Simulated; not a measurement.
C4H6Cl4N2Sn⁺, that is cis-Sn(NCMe)2Cl4 with one electron fewer. Charge 1, multiplicity 2. Geometry PBE-D4/def2-SVP; atoms count from 1.

```csv
atom,x (Å),y (Å),z (Å)
Sn1,-1.247,-0.943,1.183
N2,0.145,0.877,1.223
C3,0.772,1.826,1.482
C4,1.546,3.002,1.807
H5,1.334,3.306,2.853
H6,1.275,3.834,1.126
H7,2.628,2.783,1.705
Cl8,-2.559,-2.915,0.697
N9,-0.438,-1.093,-0.955
C10,-0.172,-1.369,-2.057
C11,0.154,-1.715,-3.421
H12,-0.412,-2.621,-3.718
H13,1.240,-1.921,-3.509
H14,-0.116,-0.880,-4.098
Cl15,-1.816,-0.403,3.471
Cl16,-2.962,0.506,0.331
Cl17,0.629,-2.272,1.881
```

In the def2 sets Sn takes a core potential; there is no spin–orbit coupling. Single mean-field runs in def2-TZVP are fitted with def2-universal-jkfit. The name describes the singlet; other states may take another shape.

Estimate the Mulliken populations from the PBE0/def2-TZVP orbitals of the program.


```json
{"atom": "Sn1", "charge (e)": "0.90", "spin (α − β)": "-0.06"}
{"atom": "N2", "charge (e)": "-0.07", "spin (α − β)": "0.00"}
{"atom": "C3", "charge (e)": "0.00", "spin (α − β)": "0.00"}
{"atom": "C4", "charge (e)": "-0.24", "spin (α − β)": "0.00"}
{"atom": "H5", "charge (e)": "0.21", "spin (α − β)": "0.00"}
{"atom": "H6", "charge (e)": "0.21", "spin (α − β)": "0.00"}
{"atom": "H7", "charge (e)": "0.21", "spin (α − β)": "0.00"}
{"atom": "Cl8", "charge (e)": "-0.11", "spin (α − β)": "0.31"}
{"atom": "N9", "charge (e)": "-0.07", "spin (α − β)": "0.00"}
{"atom": "C10", "charge (e)": "0.00", "spin (α − β)": "0.00"}
{"atom": "C11", "charge (e)": "-0.24", "spin (α − β)": "0.00"}
{"atom": "H12", "charge (e)": "0.21", "spin (α − β)": "0.00"}
{"atom": "H13", "charge (e)": "0.21", "spin (α − β)": "0.00"}
{"atom": "H14", "charge (e)": "0.21", "spin (α − β)": "0.00"}
{"atom": "Cl15", "charge (e)": "-0.11", "spin (α − β)": "0.31"}
{"atom": "Cl16", "charge (e)": "-0.16", "spin (α − β)": "0.22"}
{"atom": "Cl17", "charge (e)": "-0.16", "spin (α − β)": "0.22"}
```
Mulliken values depend strongly on the basis.

Where does the spin sit?

Summed by element: Sn -0.06, N 0.00, C 0.00, H 0.00, Cl 1.06, of 1 unpaired in all. Largest on single atoms: Cl8 0.31, Cl15 0.31, Cl17 0.22.

And the Mayer bond orders between heavy atoms (over 0.3)?

Sn1–N2 0.47 (2.29 Å); Sn1–Cl8 0.86 (2.42 Å); Sn1–N9 0.47 (2.29 Å); Sn1–Cl15 0.86 (2.42 Å); Sn1–Cl16 0.93 (2.40 Å); Sn1–Cl17 0.93 (2.40 Å); N2–C3 2.71 (1.17 Å); C3–C4 1.00 (1.44 Å); N9–C10 2.71 (1.17 Å); C10–C11 1.00 (1.44 Å).
